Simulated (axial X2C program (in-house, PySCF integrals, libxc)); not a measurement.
## Spin–orbit effects down a group: molecules with H, CCSD

Calculated with an in-house relativistic program for diatomic molecules, spin-free (one-electron X2C) or two-component (2c: spin–orbit coupling with atomic mean-field Coulomb and Gaunt terms, which also bring small scalar terms), in Dyall basis sets with cores contracted in-house; open shells are unrestricted.

Basis sets: Ba dyall-cv3z, Ca dyall-cv3z, H dyall-v3z, Mg dyall-cv3z, Ra dyall-cv3z, Sr dyall-cv3z. Frozen shells (counts by l): MgH Mg 2s1p, H none, 3 electrons correlated; CaH Ca 2s1p, H none, 11 electrons correlated; SrH Sr 3s2p1d, H none, 11 electrons correlated; BaH Ba 4s3p2d, H none, 11 electrons correlated; RaH Ra 5s4p3d1f, H none, 11 electrons correlated. Coupled cluster in natural virtuals with an MP2 remainder. Where the outer core of a metal is frozen, bonds come out longer and ionisation energies lower. Frozen cores can differ along the series, which adds to the trend.

| molecule | spin-free state | Re (Å) | ωe (cm⁻¹) | De (eV) | 2c state | Re 2c (Å) | ωe 2c (cm⁻¹) | De 2c (eV) |
| --- | --- | --- | --- | --- | --- | --- | --- | --- |
| MgH | M_S = 1/2, Λ = 0 | 1.738 | 1492.5 | 1.39 | Ω = 1/2 | 1.738 | 1492.3 | 1.39 |
| CaH | M_S = 1/2, Λ = 0 | 2.018 | 1292.1 | 1.73 | Ω = 1/2 | 2.018 | 1288.3 | 1.73 |
| SrH | M_S = 1/2, Λ = 0 | 2.159 | 1198.5 | 1.71 | Ω = 1/2 | 2.159 | 1198.7 | 1.71 |
| BaH | M_S = 1/2, Λ = 0 | 2.254 | 1144.7 | 2.02 | Ω = 1/2 | 2.253 | 1146.0 | 2.03 |
| RaH | M_S = 1/2, Λ = 0 | 2.356 | 1093.1 | 1.64 | Ω = 1/2 | 2.348 | 1101.3 | 1.66 |

(1) Work out the shifts from the spin-free to the two-component result.

Each entry is the lowest single determinant of a limited PBE0 search at one distance. De goes to single-determinant-based atoms at the same level (for ions the charge split of lowest energy) and is withheld (n/a) where an atom does not fit its ground term or J level. Main or longest-lived isotopes.

Results:

(1) 

```tsv
molecule	2c state	ΔRe (Å)	Δωe (cm⁻¹)	ΔDe (eV)
MgH	Ω = 1/2	0.000	-0.2	0.00
CaH	Ω = 1/2	0.000	noise	0.00
SrH	Ω = 1/2	0.000	noise	0.00
BaH	Ω = 1/2	-0.001	noise	0.01
RaH	Ω = 1/2	-0.008	noise	0.02
```

Shifts of one unit in the last digit are rounding. Where the truncated virtual spaces of the two runs make Δωe unreliable it is marked noise.

Timing: 10 timed runs behind this (inputs of 2 atoms) took 0.94 to 47 s of wall time each (median 22 s), on one thread of AMD EPYC 7B13 (Zen 3) or Arm Neoverse V2. The hosts were shared with other jobs, which can slow a run.
